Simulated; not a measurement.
The numbers below are computed, except where a source is named.
Pa82+, 9 electrons, occupied as [He] 2s2 2p5.

Level of theory: non-relativistic Kohn-Sham, PBE, spin-polarised, spherical densities, point nucleus; open shells are filled with parallel spins first (spin-orbit coupling, left out, can overturn this in heavy ions); relativity is left out, which matters for an element this heavy (a radial shooting solver on a logarithmic mesh with Libxc functionals).

Energy parts (eV):
part                      energy
total                 -405116.71
kinetic                405106.41
electron-nucleus      -827306.50
Hartree                 20845.65
exchange-correlation    -3762.28

Orbitals (lengths in bohr, moments of r in powers of bohr; r(max) is where P^2 peaks):
orbital,occ.,eigenvalue (eV),<r^2>,<1/r>,r(max)
1s up,1,-106739.2,0.0003681,90.51,0.01103
1s down,1,-106721.5,0.0003679,90.52,0.01103
2s up,1,-24856.74,0.005435,21.90,0.05906
2s down,1,-24830.28,0.005440,21.88,0.05908
2p up,3,-24457.81,0.003968,21.86,0.04562
2p down,2,-24424.44,0.003973,21.85,0.04564
3s up,0,-10720.06,0.02790,9.503,0.1509
3s down,0,-10712.94,0.02793,9.498,0.1510
3p up,0,-10580.57,0.02481,9.464,0.1401
3p down,0,-10572.15,0.02484,9.459,0.1402

The highest occupied level is 2p down at -24424 eV. Virial ratio -V/T = 2.00003.

The calculation behind this needed 0.07 s of wall time on one thread (processor not recorded).
